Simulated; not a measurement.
Start from `B[SiH2][SiH](C)Cl` and change one atom or group to get `B[SiH2][SiH](C)F`.

PBE0-D4/def2-TZVP geometries, multiplicity 1. Each molecule was computed in one conformer, which needn't be the lowest.

```json
{"property": "LUMO energy (PBE/def2-TZVPP) / eV", "`B[SiH2][SiH](C)Cl`": "-1.86"}
{"property": "HOMO–LUMO gap (PBE/def2-TZVPP) / eV", "`B[SiH2][SiH](C)Cl`": "4.43"}
{"property": "size of the dipole moment (PBE/def2-TZVPP) / D", "`B[SiH2][SiH](C)Cl`": "2.60"}
{"property": "HOMO–LUMO gap (ωB97M-V/def2-TZVPP) / eV", "`B[SiH2][SiH](C)Cl`": "10.27"}
{"property": "size of the dipole moment (B3LYP/def2-TZVPP) / D", "`B[SiH2][SiH](C)Cl`": "2.57"}
{"property": "LUMO energy (B3LYP/def2-TZVPP) / eV", "`B[SiH2][SiH](C)Cl`": "-1.12"}
```

**Question.** Give the same properties after the change, and the shifts. (Best estimate.)

**Answer.** The program gave:
```tsv
property	`B[SiH2][SiH](C)F`	shift
LUMO energy (PBE/def2-TZVPP) / eV	-3.37	-1.51
HOMO–LUMO gap (PBE/def2-TZVPP) / eV	3.29	-1.14
size of the dipole moment (PBE/def2-TZVPP) / D	1.63	-0.97
HOMO–LUMO gap (ωB97M-V/def2-TZVPP) / eV	9.22	-1.05
size of the dipole moment (B3LYP/def2-TZVPP) / D	1.53	-1.04
LUMO energy (B3LYP/def2-TZVPP) / eV	-2.62	-1.50
```

With PBE0 the HOMO falls by 0.37 eV and the LUMO falls by 1.48 eV, so the gap narrows by about 1.11 eV. PBE moves the HOMO by -0.38 eV and ωB97M-V by -0.31 eV. Dipoles are sizes alone; their direction can turn.

B3LYP here is the variant with VWN-RPA as its local correlation; programs differ in this.

Positive LUMOs are unbound, so they and the gaps depend on the basis.

Wall times of runs on species here (13 atoms): PBE0-D4/def2-TZVPP single point (2 runs), 3.1 to 5.5 s each; B97M-V/def2-TZVPP single point, 8 s; wB97M-V/def2-TZVPP single point (2 runs), 11 to 18 s each; PBE0-D4/def2-TZVP relaxation (2 runs), 46 s to 1.9 min each; PBE0-D4/def2-TZVP vibrational analysis, 2.6 min. They ran on 4 threads of AMD EPYC 7B13 or Arm Neoverse V2. The hosts were shared, so the times are rough. The program was a development build.
